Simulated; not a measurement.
The numbers below are computed, except where a source is named.
Si II, 13 electrons, occupied as [Ne] 3p1 3d2 (not the ground configuration).

Code: a radial shooting solver on a logarithmic mesh with Libxc functionals. Model: non-relativistic Kohn-Sham, OLYP, spin-polarised, spherical densities, point nucleus; open shells are filled with parallel spins first.

Energy parts (Ry):
| part | energy |
|---|---|
| total | -575.85649 |
| kinetic | 575.12909 |
| electron-nucleus | -1357.78180 |
| Hartree | 247.49142 |
| exchange-correlation | -40.69519 |

Orbitals (lengths in bohr, moments of r in powers of bohr):
\begin{tabular}{lrrr}
orbital & occ. & eigenvalue (Ry) & <r^4> \\ \hline
1s up & 1 & -132.3589 & 0.0007267 \\
1s down & 1 & -132.3505 & 0.0007265 \\
2s up & 1 & -11.59053 & 0.2686 \\
2s down & 1 & -11.57816 & 0.2701 \\
2p up & 3 & -8.40358 & 0.2813 \\
2p down & 3 & -8.38874 & 0.2836 \\
3p up & 1 & -1.18354 & 58.09 \\
3d up & 2 & -0.47649 & 265.4 \\
\end{tabular}

The highest occupied level is 3d up at -6.483 eV. The density falls to 0.001 e/bohr^3 at r = 4.60 bohr. The electron density at the nucleus is 1759 e/bohr^3. Virial ratio -V/T = 2.00126. Summed over all electrons, <r^2> = 32.61 bohr^2, which gives a Langevin (diamagnetic) susceptibility term of -25.8 x 10^-6 cm^3/mol. Spin moment in Bohr magnetons: 3. The spin density at the nucleus is -0.02386 e/bohr^3 (1s -0.09622, 2s 0.07237), a Fermi contact field of -1.25 T.

Timing: the run behind this took 0.1 s of wall time on one thread (processor not recorded).
